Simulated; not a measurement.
A set of 12 reactions (ligand exchange), with CCSD(T)/CBS values in kJ/mol:

```json
{"reaction": "`NC(=S)[SiH2][SiH3]` + CH₃NH₂ → `CN[SiH3]` + `NC([SiH3])=S`", "ΔE": "-36.1"}
{"reaction": "`F[CH]1[O][Al]1[SiH3]` + `N=C(N)[SeH]` → `N=C(N)[Se][SiH3]` + `F[CH]1[O][AlH]1`", "ΔE": "-45.6"}
{"reaction": "`N[Si]([SiH3])(Cl)Cl` + H–F → `N[Si](F)([SiH3])Cl` + HCl", "ΔE": "-39.7"}
{"reaction": "`BSC(=C)CF` + `C#C[SiH2]O` → `BO[SiH2]C#C` + `C=C(S)CF`", "ΔE": "-82.7"}
{"reaction": "`CN1C[SiH]1O` + H–F → `CN1C[SiH]1F` + H₂O", "ΔE": "-32.9"}
{"reaction": "`[SiH3]OB(Cl)O[SiH3]` + `[OH][Cd][F]` → `[F][Cd][O][SiH3]` + `OB(Cl)O[SiH3]`", "ΔE": "-13.9"}
{"reaction": "`CC(C)(C)[CH2][Ga]([Cl])[Cl]` + NH₃ → `[NH2][Ga]([Cl])[Cl]` + `CC(C)(C)C`", "ΔE": "-38.2"}
{"reaction": "`C[SiH2][SiH2]CF` + `[NH2][AlH2]` → `FC[SiH2][NH][AlH2]` + `C[SiH3]`", "ΔE": "-82.7"}
{"reaction": "`O=[CH][SnH2][GeH3]` + CH₃NH₂ → `C[NH][SnH2][CH]=O` + GeH₄", "ΔE": "55.7"}
{"reaction": "`[NH2][Ga]([F])[SiH2]F` + H–F → `[NH2][Ga]([F])[F]` + `F[SiH3]`", "ΔE": "-55.9"}
{"reaction": "`C[SiH2][GeH2][Cl]` + `S[SiH](Cl)Cl` → `C[SiH2]S[SiH](Cl)Cl` + `[Cl][GeH3]`", "ΔE": "-52.2"}
{"reaction": "`[SiH3]OB(Cl)O[SiH3]` + HBr → `[SiH3]OB(Cl)Br` + `O[SiH3]`", "ΔE": "59.7"}
```

Computed with an electronic-structure code on PBE0-D4/def2-TZVP structures; ΔE is electronic, products minus reactants. CCSD(T)/CBS is the MP2 limit (def2-TZVPP, def2-QZVPP) plus CCSD(T) − MP2 in def2-TZVPP, frozen cores. This one scheme is used for every species. DFT in def2-TZVPP. B3LYP here is the variant with VWN-RPA as its local correlation; programs differ in this. def2 core potentials past Kr. For Br, Cd, Ga, Ge, Se, Sn outer-core shells are correlated without core-valence functions, which leaves a few kJ/mol of doubt a bond. Scalar relativity is left out up to krypton. One conformer a species, not always the lowest. Close contacts that the SMILES don't draw, and that count in the energies: Al···F 2.01 Å in `FC[SiH2][NH][AlH2]`.

Question: Give the mean, mean absolute and largest difference (level minus CCSD(T)/CBS, kJ/mol) for: r2SCAN-D4, PBE0-D4, B3LYP-D4, PBE, r2SCAN, HF/def2-TZVPP, MP2/def2-TZVPP, CCSD/def2-TZVPP, CCSD(T)/def2-TZVPP, HF/def2-QZVPP, MP2/def2-QZVPP, SCS-MP2/def2-QZVPP, HF/CBS(def2), MP2/CBS(def2). (Estimate.)

Answer: The calculation gave: 
```json
{"level": "r2SCAN-D4", "mean": "1.9", "mean absolute": "4.4", "largest": "12.5"}
{"level": "PBE0-D4", "mean": "7.0", "mean absolute": "7.5", "largest": "18.5"}
{"level": "B3LYP-D4", "mean": "-0.2", "mean absolute": "4.4", "largest": "-19.1"}
{"level": "PBE", "mean": "8.8", "mean absolute": "11.0", "largest": "30.4"}
{"level": "r2SCAN", "mean": "1.4", "mean absolute": "5.2", "largest": "12.1"}
{"level": "HF/def2-TZVPP", "mean": "-15.3", "mean absolute": "18.8", "largest": "-65.5"}
{"level": "MP2/def2-TZVPP", "mean": "-2.4", "mean absolute": "6.6", "largest": "18.9"}
{"level": "CCSD/def2-TZVPP", "mean": "-3.1", "mean absolute": "5.7", "largest": "-13.3"}
{"level": "CCSD(T)/def2-TZVPP", "mean": "-1.3", "mean absolute": "3.4", "largest": "-10.5"}
{"level": "HF/def2-QZVPP", "mean": "-16.3", "mean absolute": "19.8", "largest": "-66.9"}
{"level": "MP2/def2-QZVPP", "mean": "-2.0", "mean absolute": "6.5", "largest": "19.1"}
{"level": "SCS-MP2/def2-QZVPP", "mean": "-5.7", "mean absolute": "5.7", "largest": "-17.6"}
{"level": "HF/CBS(def2)", "mean": "-16.5", "mean absolute": "19.9", "largest": "-67.1"}
{"level": "MP2/CBS(def2)", "mean": "-1.2", "mean absolute": "6.7", "largest": "20.1"}
```

The largest T1 diagnostic in the set is 0.018, for `F[CH]1[O][Al]1[SiH3]` (customary mark 0.02).

CCSD(T)/CBS is a level of theory with its own doubt, and the functionals carry their triple-zeta basis error, so these figures describe this set and don't rank the functionals.

Wall times of runs on species here (2 to 19 atoms): PBE0-D4/def2-TZVPP single point (44 runs), 0.15 to 15 s each on 2 to 4 threads, plus one NVIDIA H100 GPU for 3 of the runs; B3LYP-D4/def2-TZVPP single point (44 runs), 0.25 to 22 s each on 2 to 4 threads, plus one NVIDIA H100 GPU for 3 of the runs; CCSD(T)/def2-QZVPP single point (8 runs), 0.75 to 77 s each on 2 threads; MP2/def2-QZVPP single point (35 runs), 3.6 to 68 s each on 2 to 4 threads, plus one NVIDIA H100 GPU for 3 of the runs; CCSD(T)/def2-TZVPP single point (44 runs), 0.25 s to 15 min each on 2 to 4 threads, plus one NVIDIA H100 GPU for 3 of the runs; PBE0-D4/def2-TZVP vibrational analysis (37 runs), 0.8 s to 5 min each on 2 to 4 threads. They ran on various AMD EPYC, Arm Neoverse and Intel Xeon processors (where recorded). Some hosts and some GPUs were shared with other jobs. The program was a development build.
